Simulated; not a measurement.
Total energies of `C=C[SiH2][O]` radical.

Cartesian coordinates in Å:
```
C -0.1915 0.8936 1.2570
C -0.3842 0.6472 -0.0364
Si 0.3090 -0.8765 -0.8251
O -0.8164 -1.8090 -1.6037
H -0.5768 1.7856 1.7434
H 0.3661 0.2081 1.8902
H -0.9554 1.3573 -0.6308
H 1.1815 -0.5761 -2.0042
H 1.0678 -1.6302 0.2098
```

Charge 0, multiplicity 2. Geometry: relaxed with PBE0-D4/def2-TZVP. It is one conformer, not always the lowest. Basis def2-TZVPP.

RPA on PBE orbitals: Hartree–Fock energy of these orbitals -442.41538 Eh, correlation -1.10983 Eh (frozen core).

```tsv
functional	energy without D4 (Eh)	D4 term (kJ/mol)
LDA (SPW92)	-441.47881	–
PBE	-443.59858	-15.5
revPBE	-443.83248	-49.3
BLYP	-443.89269	-34.6
r2SCAN	-443.82932	-3.8
B97M-V	-443.84769	–
PBE0	-443.63682	-13.0
B3LYP	-443.97001	-25.1
r2SCANh	-443.81970	-4.0
r2SCAN0	-443.80675	-4.4
HSE06 (plane-wave form)	-443.62203	-12.1
BHLYP	-443.86295	-18.7
CAM-B3LYP	-443.87791	-13.1
LC-ωPBE	-443.74328	–
ωB97X-V	-443.84255	–
ωB97M-V	-443.85391	–
B2PLYP	-443.69737	–
PBE-QIDH	-443.52531	–
```

B3LYP takes the VWN-RPA correlation (the form of Gaussian; ORCA's B3LYP/G). HSE06 is the plane-wave form, built on full-range PBE exchange. The double hybrids freeze the cores in their second-order part.

LC-ωPBE has ω = 0.4 bohr⁻¹.

Wall times of runs on this molecule (9 atoms): LC-wPBE/def2-TZVPP single point, 7.5 s; PBE0-D4/def2-TZVPP single point, 8.5 s; wB97X-V/def2-TZVPP single point, 25 s; wB97M-V/def2-TZVPP single point, 34 s; PBE0-D4/def2-TZVP vibrational analysis, 92 s; PBE0-D4/def2-TZVP relaxation, 1.7 min. They ran on 4 threads of Arm Neoverse V1. The hosts were shared, so the times are rough. The program was a development build.
